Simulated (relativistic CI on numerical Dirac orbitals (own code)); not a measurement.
Sensitivity of the levels of Og LII to α and to the nuclear radius

Computed by Dirac-Coulomb-Breit CI, separate exchange-only KLI orbitals for each configuration, derivatives by finite differences, unscaled Slater integrals, QED left out (own radial code, finite nucleus).

CI space (outside the closed core [Kr] 4d10 4f14): 5s²5p⁵, 5s²5p⁴5d, 5s5p⁶, 5s²5p⁴5f, 5s5p⁵5d, 5s5p⁵5f. Double excitations out of closed p, d and f shells are left out; levels of such configurations are missing from the list, as are those of other unlisted configurations, and high levels can miss mixing partners.

With x = (α/α₀)² − 1 an excitation energy changes as ω = ω₀ + qx; K = 2q/ω₀ is the relative enhancement. Terms are leading LS components, so labels can repeat. The field-shift factor is F = δν/δ⟨r²⟩ for the transition from the lowest level.

Lowest level 5s²5p⁵ ²P°3/2.

```
          Level  ω₀ (cm⁻¹)   q (cm⁻¹)      K  F (GHz/fm²)
 5s²5p⁴5d ²D3/2    1489000     113500  0.152          573
 5s²5p⁴5d ⁴D5/2    1517592     121900  0.161          575
 5s²5p⁴5d ⁴P1/2    1521656     121700   0.16          526
 5s²5p⁴5d ²F7/2    1528189     114700   0.15          564
 5s²5p⁴5d ²D3/2    1599148     120100   0.15          581
 5s²5p⁴5d ²F7/2    1969233     601900  0.611          854
 5s²5p⁴5d ⁴F9/2    1975430     601300  0.609          850
 5s²5p⁴5d ²P1/2    2020972     615700  0.609          687
 5s²5p⁴5d ²D5/2    2082995     602600  0.579          886
 5s²5p⁴5d ²P3/2    2139232     610200   0.57          852
 5s²5p⁴5d ²D5/2    2170747     613700  0.565          815
  5s²5p⁵ ²P°1/2    3067638  5.913e+06   3.85       -18300
5s²5p⁴5f ²F°5/2    3908097     622600  0.319         1110
```

At this charge energies of transitions that change n are usually good to better than 1 %, and those within a shell (Δn = 0) to a few per cent.
